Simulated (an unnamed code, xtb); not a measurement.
One start relaxed at several levels (xtb for GFN2-xTB, else the unnamed code in def2-TZVP; correlated levels with the program's default frozen cores; the unnamed code runs unrestricted): GeH3, start shape: T-shaped.

```xyz
4

Ge     0.0196    -0.2739     0.2514
H      0.4798     0.7015     1.2781
H     -0.4405    -1.2493    -0.7753
H     -0.0589     0.8216    -0.7541
```
Charge 0, spin multiplicity 2.

Saddle points are followed down their imaginary modes. Bonds are judged by distance (1.2 times the sum of covalent radii, 1.32 for bridging hydrogen, 1.5 where pieces are held stiffly; atoms across a flat four-ring of two O, N, S or halogen bridges, and doubly bridged s-block atoms, are not joined).

The multiplicity alone is fixed; the levels may sit in different spatial states.

```tsv
level	first stationary point	lowering from it (kcal/mol)	final structure	point group	Ge–H bonds (Å)	lowest mode (cm⁻¹)	rough cost (core-s, shared machine)
GFN2-xTB	minimum	0.0	same bonds, pyramidal, angles summing to 308°	C3v	1.541	813	-
HF	first-order saddle, 857i cm⁻¹	7.4	same bonds, pyramidal, angles summing to 333°	C3v	1.536	794	40
MP2	first-order saddle, 684i cm⁻¹	4.9	same bonds, pyramidal, angles summing to 334°	C3v	1.526	713	90
CCSD(T)	first-order saddle, 683i cm⁻¹	4.9	same bonds, pyramidal, angles summing to 334°	C3v	1.536	698	1000
```

GFN2-xTB: The run left the plane of its flat start without a push: numerical noise or an electronic solution of lower symmetry broke it.
GFN2-xTB: This xTB method has no spin polarisation; the multiplicity only sets the occupations.
HF: At the end point <S²> = 0.75.
MP2, CCSD(T): At the end point <S²> of the reference = 0.75.
